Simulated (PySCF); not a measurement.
Compound: Co(CN)(CO)4, C₅CoNO₄ (singlet state).
Structure used (PBE0-D3(BJ)/def2-SVP), in Å, numbered top down from 1:
```xyz
11
C5CoNO4 angstrom
Co     0.0067   -0.0079   -0.1426
C      0.1486    0.0015    1.7379
N      0.2348    0.0073    2.8972
C     -0.1207   -0.0159   -1.9244
O     -0.2025   -0.0210   -3.0562
C      1.8139   -0.0066   -0.1213
O      2.9465   -0.0068   -0.0535
C     -0.8996    1.5399    0.0715
O     -1.4730    2.5006    0.2597
C     -0.8940   -1.5571    0.0840
O     -1.4625   -2.5194    0.2785
```

The calculation used delta-SCF UKS SCAN, pcX-2 on the ionised atom (unc-x2c-TZVPall on a metal), pcseg-1 elsewhere, spin-free X2C in PySCF 2.14.0. Binding energies are ΔSCF values: E(core-ionised, relaxed orbitals) − E(ground state) at a fixed geometry, referred to the vacuum level.

One binding energy is withheld.

```csv
atom(s),bonded to,level,binding energy (eV)
C2,N and Co,C 1s,291.18
N3,C,N 1s,?
O5/O7/O9/O11,C,O 1s,541.18
```

(1) Fill in N 1s for N3.

(2) Give the binding energy of O 1s of O5/O7/O9/O11 in hartree and in kJ/mol.

Results:

(1) 404.14 eV (nitrogen bonded to C).

(2) 541.18 eV = 19.8880 Eh = 52216 kJ/mol.

Topologically equivalent atoms share the value of their first member; where this conformer doesn't relate them by symmetry, their own values could differ. The list is incomplete; no value stands for C 1s of C4, C6, C8, C10 (hole states with ⟨S²⟩ of 1 or more are left out). No level of cobalt is listed. Geometry: PBE0-D3(BJ)/def2-SVP; no solvent, vibrations or thermal averaging. Metal 2p energies of this one-determinant scheme are less reliable than its 1s energies.

Timing: the PySCF run behind this (11 atoms in its input) took 94 s on one thread of Arm Neoverse V1, with a peak memory of 0.88 GiB. The host was shared with other jobs, which can slow a run.
